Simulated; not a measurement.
Mulliken charges of CH$_{5}$ISi$_{2}$ (`I[SiH]1C[SiH2]1`) from PBE/def2-TZVPP (PBE0-D4/def2-TZVP geometry).

```tsv
atom	x (Å)	y (Å)	z (Å)	charge (e)
I1	-1.111	-0.200	-2.963	-0.122
Si2	-0.507	0.706	-0.788	0.172
C3	1.018	-0.040	0.033	-0.279
Si4	-0.498	-0.554	1.069	0.126
H5	-0.602	2.184	-0.795	-0.038
H6	1.726	0.658	0.477	0.106
H7	1.531	-0.842	-0.493	0.110
H8	-0.855	-1.989	1.016	-0.033
H9	-0.613	0.031	2.426	-0.041
```

**Question.** By hand: the dipole of these point charges (1 e Å = 4.8032 D).

**Answer.** Σ q r = (0.129, 0.046, 0.245) e Å, of length 0.281 e Å = 1.35 D.

**Question.** How does the dipole of the full density compare? (Best estimate.)

**Answer.** The calculation gave: (0.164, 0.022, 0.215) e Å, 1.30 D; the point charges give 1.04 times that, at 11° from its direction.

Point charges leave out the atoms' own dipoles, such as those of lone pairs, and Mulliken's split depends on the basis, so the close match here is no proof of good charges.

Wall-clock times of runs on this molecule (9 atoms): PBE0-D4/def2-TZVPP single point, 3.4 s; PBE0-D4/def2-TZVP relaxation, 31 s; PBE0-D4/def2-TZVP vibrational analysis, 1.9 min. They ran on 4 threads of Arm Neoverse V2. The hosts were shared with other jobs. The program was a development build.
